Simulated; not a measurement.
**Reading a saddle point**

A first-order saddle point of BN$_{2}$H$_{4}$F, closed shell, PBE0-D4/def2-TZVP, with one imaginary mode of 1503i cm⁻¹:

B1  (-0.508, 0.223, -0.388)
N2  (0.981, 0.248, 0.101)
N3  (-0.985, -0.772, 0.396)
H4  (0.372, -0.625, 0.724)
F5  (-0.940, 1.061, -1.333)
H6  (1.296, 1.065, 0.610)
H7  (1.697, -0.042, -0.553)
H8  (-1.914, -1.158, 0.443)
(Å)

Basis: def2-TZVPP and def2-QZVPP; cores frozen in the correlated methods. Extrapolation: Hartree–Fock as exp(−7.88 √X), correlation as X^−2.97.

Question: Which contacts change along the imaginary mode, and what lies on either side? (A judgement: the text doesn't fix the answer.)

Answer: By the calculation: The step is BN₂H₄F ([NH2][B]([NH2])[F]) → BNHF ([NH][B][F]) + NH₃ (still joined by a long B–N bond), with the molecules in contact on both sides. Shortening one way: N2–H4; lengthening the same way: B1–N2, N3–H4.
| pair | one side (Å) | saddle (Å) | other side (Å) |
| --- | --- | --- | --- |
| N2–H4 | 2.80 | 1.23 | 1.02 |
| B1–N2 | 1.41 | 1.57 | 1.62 |
| N3–H4 | 1.00 | 1.40 | 2.34 |

Question: Which side is lower, and how far does the saddle lie above each? (To be estimated.)

Answer: By the calculation: The side with B1–N2, N3–H4 short is lower by 2.104 eV; the saddle lies 2.711 eV above it and 0.607 eV above the other (CCSD(T) at an estimated basis limit (MP2 extrapolated from triple and quadruple zeta, plus CCSD(T) − MP2 in triple zeta); electronic energies).

No T1 diagnostic of these runs exceeds 0.014.

Labels in which every atom is bracketed show which atoms are joined, not bond orders.

For scale, one of the runs: CCSD(T)/def2-TZVPP, 180 basis functions, launched by `dft run in.yaml --threads 2 --pin off --events-out ev --progress --plain --max-ram 4352MiB`. Hardware: 2 CPU threads of an Intel Xeon 6975P-C, shared host. Wall time 17 s; peak host memory 2 GiB.
